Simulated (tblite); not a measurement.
Compound: C5H10O2SSi2.
Atom-mapped SMILES: `[OH:1][Si@@H:2]([CH2:3][c:4]1[cH:5][cH:6][cH:7][o:8]1)[SiH2:9][SH:10]` (hydrogens: H11 on O1; H12 on Si2; H13, H14 on C3; H15 on C5; H16 on C6; H17 on C7; H18, H19 on Si9; H20 on S10)

A start from a force field or distance geometry was refined with GFN2-xTB geometry optimisation, gas phase (tblite 0.8.0). Values at the start:

```tsv
coordinate	start
O1–Si2	1.716 Å
O1–H11	1.003 Å
Si2–C3	1.860 Å
Si2–Si9	2.235 Å
C3–C4	1.513 Å
C3–H14	1.100 Å
C4–C5	1.370 Å
C4–O8	1.316 Å
C5–C6	1.389 Å
C5–H15	1.081 Å
C6–C7	1.399 Å
C6–H16	1.079 Å
C7–O8	1.332 Å
C7–H17	1.096 Å
Si9–S10	2.147 Å
S10–H20	1.396 Å
O1–Si2–Si9	107.4°
Si2–C3–C4	106.0°
Si2–Si9–S10	107.0°
C3–Si2–Si9	107.9°
C3–C4–C5	121.8°
C3–C4–O8	127.2°
C4–O8–C7	109.2°
C6–C7–O8	107.4°
```

Q: How do these coordinates change at the GFN2-xTB level?

A: 
| coordinate | GFN2-xTB (Å or °) | change |
| --- | --- | --- |
| O1–Si2 | 1.629 | -0.087 |
| S10–H20 | 1.322 | -0.074 |
| Si2–Si9 | 2.303 | +0.068 |
| Si2–C3 | 1.920 | +0.060 |
| O1–H11 | 0.954 | -0.049 |
| C6–C7 | 1.356 | -0.043 |
| C4–O8 | 1.355 | +0.039 |
| C3–C4 | 1.480 | -0.033 |
| C5–C6 | 1.419 | +0.030 |
| C7–H17 | 1.072 | -0.024 |
| C7–O8 | 1.351 | +0.019 |
| Si9–S10 | 2.159 | +0.012 |
| C5–H15 | 1.071 | -0.010 |
| C6–H16 | 1.071 | -0.008 |
| C4–C5 | 1.362 | -0.008 |
| C3–H14 | 1.094 | -0.006 |
| C3–C4–C5 | 132.7 | +10.9 |
| C3–C4–O8 | 117.5 | -9.7 |
| O1–Si2–Si9 | 100.7 | -6.7 |
| Si2–Si9–S10 | 112.7 | +5.7 |
| Si2–C3–C4 | 110.2 | +4.2 |
| C3–Si2–Si9 | 111.0 | +3.1 |
| C6–C7–O8 | 110.4 | +3.0 |
| C4–O8–C7 | 107.4 | -1.8 |

The energy falls by 91.3 kJ/mol over 245 L-BFGS steps, the largest force on an atom goes from 2.68 to 0.009 eV/Å, and the atoms move by 1.031 Å rms after alignment. The bond that changes most is O1–Si2 (silanol oxygen to oxygen-bound silicon), which shortens by 0.087 Å. Bonds longer at the end by more than 0.005 Å: 6 of 20; shorter: 10. Among the dihedrals that turn most is H11–O1–Si2–H12, from -132° to -57°. Rotational constants go from 1384, 447.1, 379.6 to 1029, 668.6, 433.9 MHz.

Time: 5.2 s. Hardware: one thread of an Arm Neoverse N1, no GPU, on a shared host.

Its GFN2-xTB frequencies are all real (lowest 17 cm⁻¹). One conformer, not necessarily the lowest. 3 starts were optimised and ended at 0.00, 0.12 and 2.30 kcal/mol (GFN2-xTB); the lowest of these is shown.

These are computed values.
